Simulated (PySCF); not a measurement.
## [Sm(CH3)3(H2O)]−: one run

[Sm(CH3)3(H2O)]− (singlet in the valence; each metal's 4f electrons, 6 of them, lie in its core potential, out of spins and levels). PySCF 2.14.0, RKS PBE0, Sm lcecp-0-SVP with ECP52, C def2-SVP, H def2-SVP, O def2-SVP; non-relativistic Hamiltonian with scalar-relativistic core potentials where named; density fitting; no spin-orbit coupling. The geometry is an unrelaxed template.

```python
mol = gto.M(atom='''
Sm     0.00000     0.00000     0.00000
C      1.52340     1.52340     1.52340
H      2.15270     2.15270     0.89410
H      0.89410     2.15270     2.15270
H      2.15270     0.89410     2.15270
C     -1.52340    -1.52340     1.52340
H     -2.15270    -2.15270     0.89410
H     -0.89410    -2.15270     2.15270
H     -2.15270    -0.89410     2.15270
C      1.52340    -1.52340    -1.52340
H      1.31360    -1.31360    -2.57230
H      2.57230    -1.31360    -1.31360
H      1.31360    -2.57230    -1.31360
O     -1.53430     1.53430    -1.53430
H     -1.33050     2.41940    -1.87490
H     -2.41940     1.33050    -1.87490''',
    basis={'Sm': 'lcecp-0-SVP', 'C': 'def2-SVP', 'H': 'def2-SVP', 'O': 'def2-SVP'},
    ecp={'Sm': 'lcecp-0-SVP'},
    charge=-1, spin=0)
mf = dft.RKS(mol, xc='PBE0')
mf.grids.atom_grid = (50, 194)  # f atoms: unpruned, at least (60, 302)
mf = mf.density_fit()  # fitting sets: Sm AutoAux, C def2-universal-JKFIT, H def2-universal-JKFIT, O def2-universal-JKFIT
mf.conv_tol = 1e-08; mf.max_cycle = 55
mf.kernel(dm0)  # dm0: free metal ions and neutral atoms
```

Run from Python with OMP_NUM_THREADS=4; the lines above give its settings. Where DIIS fails, smearing, a level shift and second-order steps follow.
It took 13 s on 4 threads of Intel(R) Xeon(R) Processor @ 2.50GHz (Skylake/Cascade Lake), on a shared host, peak memory 0.94 GiB.

Problem. What does the SCF print?

Solution. 
```
init E= -232.73318619532
cycle= 1 E= -223.817878964948  delta_E= 8.92  |g|= 1.74  |ddm|= 4.35
cycle= 2 E= -222.732301356961  delta_E= 1.09  |g|= 2.35  |ddm|=  4.9
cycle= 3 E= -224.385412810543  delta_E= -1.65  |g|= 0.774  |ddm|= 4.04
cycle= 4 E= -224.557363539041  delta_E= -0.172  |g|= 0.151  |ddm|= 1.03
...
cycle= 10 E= -224.564003214871  delta_E= -2.17e-08  |g|= 4.49e-05  |ddm|= 0.00108
cycle= 11 E= -224.564003216239  delta_E= -1.37e-09  |g|= 9.04e-06  |ddm|= 0.000266
Extra cycle  E= -224.564003216258  delta_E= -1.95e-11  |g|= 9.09e-06  |ddm|= 4.09e-05
converged SCF energy = -224.564003216258
```

The 4f levels lie in the core potential and are missing. The highest filled level lies above zero, as often for anions with such functionals and bases; it isn't the detachment energy.

Problem. What are the Mulliken charges and spins?

Solution. 
```csv
atom,charge (e),spin (e)
Sm1,0.545,0.000
C2,-0.540,0.000
H3,-0.010,0.000
H4,-0.011,0.000
H5,0.010,0.000
C6,-0.540,0.000
H7,-0.010,0.000
H8,0.010,0.000
H9,-0.011,0.000
C10,-0.548,0.000
H11,-0.019,0.000
H12,0.006,0.000
H13,0.006,0.000
O14,-0.262,0.000
H15,0.187,0.000
H16,0.187,0.000
```
The spin of the 4f electrons in the core isn't counted.

An lcecp potential fixes the number of 4f electrons, so in runs with it no electron can move into or out of that shell.
